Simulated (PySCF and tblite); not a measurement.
Values are calculated unless marked as measured or tabulated.
System: C4H6F2SSe, numbered as in [F:1][CH:2]([F:3])[C@H:4]1[CH2:5][S:6][CH2:7][Se:8]1.

For the rotation about the C2–C4 bond (torsion F1–C2–C4–C5 from -177° to -72°, rising): electronic barrier 5.81 kcal/mol, zero-point change -0.07 kcal/mol, thermal and entropy terms at 298.15 K a further 0.60 kcal/mol (symmetry numbers apart). The minimum is C1, the saddle C1. Geometries: GFN2-xTB; energies: PBE0/pcSseg-1 + D3(BJ); zero-point and thermal terms from GFN2-xTB harmonic modes (soft modes blended into free rotors). Rate constants are transition-state-theory values, counting equivalent paths, without tunnelling. Programs: tblite and PySCF.

(1) How many equivalent paths lead out of the minimum?

(2) Work out the rate at 298.15 K.

Spin–orbit effects of heavy atoms on shieldings are missing.

Results:

(1) 1: the symmetry number of the minimum is 1, that of the saddle displaced along its mode 1.

(2) ΔG‡ = 6.34 kcal/mol; k_B T/h = 6.2×10¹² s⁻¹; exp(−ΔG‡/RT) = 2.3×10⁻⁵; times 1 gives k = 1.4×10⁸ s⁻¹. Wigner's tunnelling factor for the 43i cm⁻¹ mode would be 1.00.

Run time: the run behind this (14 atoms in its input) took 90 s on one thread of Arm Neoverse V2, with a peak memory of 1 GiB. The host was shared, so the time is rough.
